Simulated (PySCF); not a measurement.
ClRb, charge +1, doublet, geometry from GFN2-xTB (such geometries of metal compounds can be far from the true shape) (a state made from the parent by changing its charge; the spin is typed, not shown lowest) (all electrons, no relativity).

Here is a job for PySCF.
```python
from pyscf import gto, scf

mol = gto.Mole()
mol.atom = '''
    Rb   -0.000000   -0.000000   -1.025900
    Cl    0.000000    0.000000    2.232841
'''
mol.basis = '3-21g'
mol.charge = 1
mol.spin = 1
mol.verbose = 4
mol.build()

mf = scf.UHF(mol)
mf.kernel()
```

Problem. What does this run give for the HOMO energy, nuclear repulsion energy, Mulliken (on the basis functions themselves) charges in atom order, total energy, number of basis functions?

Solution. 
```
Item                                                                             Value
------------------------------------------------------------------  ------------------
HOMO energy                                                                  -17.22 eV
nuclear repulsion energy                                                   102.1414 Eh
Mulliken (on the basis functions themselves) charges in atom order  Rb1 0.99, Cl2 0.01
total energy                                                             -3381.8455 Eh
number of basis functions                                                           39
```

These values belong to the state on which the SCF converged, which isn't shown to be the lowest.
